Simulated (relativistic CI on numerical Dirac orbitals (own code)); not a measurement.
## Line list: Forbidden lines, Mc⁶⁷⁺

Calculated at this level of theory: Dirac-Coulomb-Breit CI, orbitals from a KLI potential per configuration, a model potential for QED, unscaled Slater integrals (own radial code, finite nucleus).

CI space (outside the closed core [Ar] 3d10): 4s2 4p6 4d10 4f2, 4s2 4p6 4d9 4f3, 4s2 4p6 4d10 4f 5s, 4s2 4p5 4d10 4f3, 4s2 4p6 4d10 5s2, 4s2 4p6 4d10 4f 5p, 4s2 4p6 4d9 4f2 5s, 4s 4p6 4d10 4f3, 4s2 4p6 4d10 5s 5p, 4s2 4p6 4d10 4f 5d, 4s2 4p6 4d9 4f2 5p, 4s2 4p6 4d10 4f 5f, 4s2 4p6 4d10 4f 5g, 4s2 4p6 4d10 5p 5d, 4s2 4p5 4d10 4f2 5s, 4s2 4p6 4d10 4f 6s, 4s2 4p6 4d10 4f 6p, 4s2 4p6 4d10 4f 6d, 4s2 4p6 4d10 4f 6g, 4s 4p6 4d10 4f 5s2, 4s2 4p6 4d10 4f 7s, 4s2 4p6 4d10 5s 5d, 4s2 4p6 4d9 5s2 5d, 4s2 4p6 4d10 5p2, 4s2 4p6 4d9 5s 5p2, 4s2 4p6 4d10 5d2, 4s2 4p6 4d9 5s 5d2. Double excitations out of closed p, d and f shells are left out; levels of such configurations are missing from the list, as are those of other unlisted configurations, and high levels can miss mixing partners.

```
λ vac (nm)                        Lower                         Upper  Type   A (s⁻¹)  E lower (10³ cm⁻¹)  E upper (10³ cm⁻¹)
    2.6229    4s2 4p6 4d10 4f2 1I_6 [7]   4s2 4p6 4d9 4f3 3K°_8 [150]    M2  4.02e+05               518.0              4330.6
    2.6465    4s2 4p6 4d10 4f2 1I_6 [7]   4s2 4p6 4d9 4f3 3K°_8 [143]    M2  4.62e+04               518.0              4296.7
    2.6852    4s2 4p6 4d10 4f2 1I_6 [7]   4s2 4p6 4d9 4f3 3K°_8 [129]    M2  1.13e+05               518.0              4242.2
    18.407    4s2 4p6 4d10 4f2 3P_1 [9]    4s2 4p6 4d10 4f2 1S_0 [13]    M1  2.81e+06               564.5              1107.8
    19.645    4s2 4p6 4d10 4f2 3F_3 [6]    4s2 4p6 4d10 4f2 1D_2 [12]    M1  4.30e+05               451.5               960.5
    19.727    4s2 4p6 4d10 4f2 3F_2 [2]     4s2 4p6 4d10 4f2 3P_1 [9]    M1  1.57e+05                57.6               564.5
    20.499   4s2 4p6 4d9 4f3 5L°_8 [32]   4s2 4p6 4d9 4f3 3K°_8 [117]    M1  3.97e+05              3723.0              4210.8
    21.313   4s2 4p6 4d9 4f3 3M°_9 [41]   4s2 4p6 4d9 4f3 3K°_8 [129]    M1  1.61e+05              3773.0              4242.2
    21.391   4s2 4p6 4d9 4f3 3M°_9 [41]   4s2 4p6 4d9 4f3 3L°_9 [128]    M1  2.80e+05              3773.0              4240.5
    21.550    4s2 4p6 4d10 4f2 3F_2 [2]     4s2 4p6 4d10 4f2 3P_2 [8]    M1  8.01e+05                57.6               521.6
    21.586   4s2 4p6 4d9 4f3 3L°_7 [18]    4s2 4p6 4d9 4f3 3K°_8 [55]    M1  8.04e+04              3349.1              3812.3
    21.689    4s2 4p6 4d10 4f2 3H_5 [4]    4s2 4p6 4d10 4f2 3F_4 [11]    M1  1.00e+05               418.6               879.6
    22.098  4s2 4p6 4d9 4f3 3M°_10 [46]   4s2 4p6 4d9 4f3 3L°_9 [128]    M1  1.59e+05              3788.0              4240.5
    22.149    4s2 4p6 4d10 4f2 3H_4 [1]     4s2 4p6 4d10 4f2 3F_3 [6]    M1  5.45e+04                 0.0               451.5
    22.209    4s2 4p6 4d10 4f2 3H_5 [4]    4s2 4p6 4d10 4f2 3H_6 [10]    M1  1.53e+06               418.6               868.8
    22.424    4s2 4p6 4d10 4f2 3H_4 [1]     4s2 4p6 4d10 4f2 1G_4 [5]    M1  4.80e+05                 0.0               446.0
    22.782    4s2 4p6 4d10 4f2 3P_2 [8]    4s2 4p6 4d10 4f2 1D_2 [12]    M1  1.12e+06               521.6               960.5
    22.970   4s2 4p6 4d9 4f3 5H°_5 [30]    4s2 4p6 4d9 4f3 5H°_6 [99]    M1  1.57e+06              3694.1              4129.4
    22.977   4s2 4p6 4d9 4f3 3I°_7 [52]   4s2 4p6 4d9 4f3 3K°_8 [129]    M1  2.04e+05              3807.0              4242.2
    22.988   4s2 4p6 4d9 4f3 3L°_9 [72]  4s2 4p6 4d9 4f3 3M°_10 [155]    M1  5.29e+05              3902.1              4337.1
    23.000  4s2 4p6 4d9 4f3 3M°_10 [46]  4s2 4p6 4d9 4f3 3N°_11 [121]    M1  5.92e+05              3788.0              4222.8
    23.059    4s2 4p6 4d10 4f2 1G_4 [5]    4s2 4p6 4d10 4f2 3F_4 [11]    M1  7.91e+05               446.0               879.6
    23.264   4s2 4p6 4d9 4f3 3K°_8 [55]   4s2 4p6 4d9 4f3 3K°_8 [129]    M1  3.91e+05              3812.3              4242.2
    23.356   4s2 4p6 4d9 4f3 3K°_8 [55]   4s2 4p6 4d9 4f3 3L°_9 [128]    M1  3.97e+05              3812.3              4240.5
    23.357    4s2 4p6 4d10 4f2 3F_3 [6]    4s2 4p6 4d10 4f2 3F_4 [11]    M1  9.30e+05               451.5               879.6
    23.437   4s2 4p6 4d9 4f3 5K°_7 [37]   4s2 4p6 4d9 4f3 5K°_8 [107]    M1  1.94e+06              3735.6              4162.3
    23.695   4s2 4p6 4d9 4f3 3L°_7 [47]   4s2 4p6 4d9 4f3 3K°_8 [117]    M1  8.21e+05              3788.8              4210.8
    23.891    4s2 4p6 4d10 4f2 3H_4 [1]     4s2 4p6 4d10 4f2 3H_5 [4]    M1  1.49e+06                 0.0               418.6
    24.188   4s2 4p6 4d9 4f3 3I°_7 [90]   4s2 4p6 4d9 4f3 3K°_8 [167]    M1  3.51e+05              3987.6              4401.0
    24.265   4s2 4p6 4d9 4f3 3I°_7 [75]   4s2 4p6 4d9 4f3 3K°_8 [150]    M1  2.13e+05              3918.5              4330.6
    24.388   4s2 4p6 4d9 4f3 5L°_8 [32]   4s2 4p6 4d9 4f3 5L°_9 [100]    M1  2.10e+06              3723.0              4133.0
    25.065   4s2 4p6 4d9 4f3 1L°_8 [63]   4s2 4p6 4d9 4f3 3L°_9 [132]    M1  5.07e+05              3856.1              4255.1
    25.219   4s2 4p6 4d9 4f3 3M°_9 [41]  4s2 4p6 4d9 4f3 5L°_10 [109]    M1  5.27e+05              3773.0              4169.5
    25.249    4s2 4p6 4d10 4f2 3P_1 [9]    4s2 4p6 4d10 4f2 1D_2 [12]    M1  3.48e+05               564.5               960.5
    25.385    4s2 4p6 4d10 4f2 3F_2 [2]     4s2 4p6 4d10 4f2 3F_3 [6]    M1  9.78e+05                57.6               451.5
    25.498   4s2 4p6 4d9 4f3 1K°_7 [73]   4s2 4p6 4d9 4f3 3K°_8 [143]    M1  4.57e+05              3904.5              4296.7
    25.553   4s2 4p6 4d9 4f3 3K°_8 [83]   4s2 4p6 4d9 4f3 3K°_8 [150]    M1  4.33e+05              3939.3              4330.6
    25.901   4s2 4p6 4d9 4f3 1L°_8 [63]   4s2 4p6 4d9 4f3 3K°_8 [129]    M1  2.03e+05              3856.1              4242.2
    26.208  4s2 4p6 4d9 4f3 3M°_10 [46]  4s2 4p6 4d9 4f3 5L°_10 [109]    M1  5.99e+05              3788.0              4169.5
    26.742   4s2 4p6 4d9 4f3 3L°_7 [18]    4s2 4p6 4d9 4f3 5L°_8 [32]    M1  1.46e+06              3349.1              3723.0
    27.774   4s2 4p6 4d9 4f3 3M°_9 [41]   4s2 4p6 4d9 4f3 5L°_9 [100]    M1  2.56e+05              3773.0              4133.0
    28.004    4s2 4p6 4d10 4f2 3P_0 [3]     4s2 4p6 4d10 4f2 3P_1 [9]    M1  5.42e+05               207.4               564.5
    28.507    4s2 4p6 4d10 4f2 1I_6 [7]    4s2 4p6 4d10 4f2 3H_6 [10]    M1  2.48e+05               518.0               868.8
    28.576   4s2 4p6 4d9 4f3 3K°_8 [55]   4s2 4p6 4d9 4f3 5K°_8 [107]    M1  2.05e+05              3812.3              4162.3
    29.550   4s2 4p6 4d9 4f3 3L°_9 [72]   4s2 4p6 4d9 4f3 3L°_9 [128]    M1  2.56e+05              3902.1              4240.5
```

Terms are leading LS components. Brackets give the number of a level in order of energy, since labels repeat. The list gives strong lines, with weight on those to low levels, among the lowest 400 of 2106 levels, so that lines to higher ones, which can be the strongest, are missing. Levels whose partners in the same complex of configurations lie outside the list can be far off, and so can their lines. Rates are taken at the computed energies, electric ones in the length gauge.

At this charge energies of transitions that change n are usually good to better than 1 %, and those within a shell (Δn = 0) to a few per cent.

LS names give the leading component of a level, which can be under half, so a name can repeat, a term be missing and a line seem to break the LS rules.

Timing: the run behind this took 3.9 s of wall time on one thread of Intel Xeon Platinum 8375C (Ice Lake). The host was shared with other jobs, which can slow a run.
